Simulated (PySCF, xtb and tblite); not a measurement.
Internal rotation in C6H8OS, SMILES CCc1ccc(O)s1. Scanned: dihedral C1–C2–C3–S8; all other coordinates were relaxed at GFN2-xTB. Points at φ and −φ are mirror images. Heavy atoms are numbered in the order of the SMILES CCc1ccc(O)s1, hydrogens after them in the order of the atoms that carry them; the mirror image has the same energies with the sign of each dihedral reversed.

- RKS-B3LYP/LANL2DZ = restricted B3LYP/LANL2DZ, with its core potentials past Ne // GFN2-xTB run with PySCF 2.14.0
- RMP2/6-31G* = restricted MP2 (frozen core)/6-31G*, spherical d // GFN2-xTB (PySCF)
- GFN2-xTB (xtb and tblite)

Energies in kcal/mol, each method relative to its own lowest point.

```json
[
 {"φ / °": "-165", "RKS-B3LYP/LANL2DZ": "0.2", "RMP2/6-31G*": "0.6", "GFN2-xTB": "0.8"},
 {"φ / °": "-150", "RKS-B3LYP/LANL2DZ": "0.6", "RMP2/6-31G*": "0.8", "GFN2-xTB": "0.9"},
 {"φ / °": "-135", "RKS-B3LYP/LANL2DZ": "0.8", "RMP2/6-31G*": "0.9", "GFN2-xTB": "0.8"},
 {"φ / °": "-120", "RKS-B3LYP/LANL2DZ": "0.9", "RMP2/6-31G*": "0.8", "GFN2-xTB": "0.6"},
 {"φ / °": "-105", "RKS-B3LYP/LANL2DZ": "0.8", "RMP2/6-31G*": "0.6", "GFN2-xTB": "0.4"},
 {"φ / °": "-90", "RKS-B3LYP/LANL2DZ": "0.5", "RMP2/6-31G*": "0.3", "GFN2-xTB": "0.1"},
 {"φ / °": "-75", "RKS-B3LYP/LANL2DZ": "0.2", "RMP2/6-31G*": "0.0", "GFN2-xTB": "0.0"},
 {"φ / °": "-60", "RKS-B3LYP/LANL2DZ": "0.1", "RMP2/6-31G*": "0.0", "GFN2-xTB": "0.1"},
 {"φ / °": "-45", "RKS-B3LYP/LANL2DZ": "0.4", "RMP2/6-31G*": "0.3", "GFN2-xTB": "0.3"},
 {"φ / °": "-30", "RKS-B3LYP/LANL2DZ": "1.0", "RMP2/6-31G*": "0.9", "GFN2-xTB": "0.6"},
 {"φ / °": "-15", "RKS-B3LYP/LANL2DZ": "1.6", "RMP2/6-31G*": "1.5", "GFN2-xTB": "0.9"},
 {"φ / °": "0", "RKS-B3LYP/LANL2DZ": "1.9", "RMP2/6-31G*": "1.7", "GFN2-xTB": "1.0"},
 {"φ / °": "15", "RKS-B3LYP/LANL2DZ": "1.6", "RMP2/6-31G*": "1.5", "GFN2-xTB": "0.9"},
 {"φ / °": "30", "RKS-B3LYP/LANL2DZ": "1.0", "RMP2/6-31G*": "0.9", "GFN2-xTB": "0.6"},
 {"φ / °": "45", "RKS-B3LYP/LANL2DZ": "0.4", "RMP2/6-31G*": "0.3", "GFN2-xTB": "0.3"},
 {"φ / °": "60", "RKS-B3LYP/LANL2DZ": "0.1", "RMP2/6-31G*": "0.0", "GFN2-xTB": "0.1"},
 {"φ / °": "75", "RKS-B3LYP/LANL2DZ": "0.2", "RMP2/6-31G*": "0.0", "GFN2-xTB": "0.0"},
 {"φ / °": "90", "RKS-B3LYP/LANL2DZ": "0.5", "RMP2/6-31G*": "0.3", "GFN2-xTB": "0.1"},
 {"φ / °": "105", "RKS-B3LYP/LANL2DZ": "0.8", "RMP2/6-31G*": "0.6", "GFN2-xTB": "0.4"},
 {"φ / °": "120", "RKS-B3LYP/LANL2DZ": "0.9", "RMP2/6-31G*": "0.8", "GFN2-xTB": "0.6"},
 {"φ / °": "135", "RKS-B3LYP/LANL2DZ": "0.8", "RMP2/6-31G*": "0.9", "GFN2-xTB": "0.8"},
 {"φ / °": "150", "RKS-B3LYP/LANL2DZ": "0.6", "RMP2/6-31G*": "0.8", "GFN2-xTB": "0.9"},
 {"φ / °": "165", "RKS-B3LYP/LANL2DZ": "0.2", "RMP2/6-31G*": "0.6", "GFN2-xTB": "0.8"},
 {"φ / °": "180", "RKS-B3LYP/LANL2DZ": "0.0", "RMP2/6-31G*": "0.6", "GFN2-xTB": "0.7"}
]
```
